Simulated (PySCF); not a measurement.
Isomers of C4H11GaO, from PBE0-D3(BJ)/def2-SVP geometry optimisation, gas phase in PySCF. One conformer each, no zero-point energy, no frequencies.

Question: Which is lower in electronic energy at this level?
A. `[CH3:1][C:2]([CH3:3])([CH3:4])[O:5][GaH2:6]` with C2–O5–Ga6–H 180° and 0°: A = 4408, B = 1192, C = 1181 MHz, dipole 1.08 D
B. `[GaH3-:1][O+:2]1[CH2:3][CH2:4][CH2:5][CH2:6]1` with Ga1–O2–C3–C4 -159°, O2–C3–C4–C5 33°, C3–C4–C5–C6 -39°, C4–C5–C6–O2 30°: A = 6022, B = 1137, C = 1022 MHz, dipole 5.24 D

Answer: A. That is `CC(C)(C)[O][GaH2]`, 22.4 kcal/mol below the other.

```csv
SMILES,mapped SMILES,E (Eh),relative (kcal/mol),relative (kJ/mol),dipole (D)
CC(C)(C)[O][GaH2],[CH3:1][C:2]([CH3:3])([CH3:4])[O:5][GaH2:6],-2158.20145,0.0,0.0,1.08
[GaH3-][O+]1CCCC1,[GaH3-:1][O+:2]1[CH2:3][CH2:4][CH2:5][CH2:6]1,-2158.16573,22.4,93.8,5.24
```

Run times: of two timed runs behind this (PBE0-D3(BJ)/def2-SVP geometry optimisation; inputs of 17 atoms), the shorter took 82 s of wall time and the longer 6.2 min, on one thread of Intel Xeon 6975P-C (where recorded). Some hosts were shared with other jobs, which can slow a run.
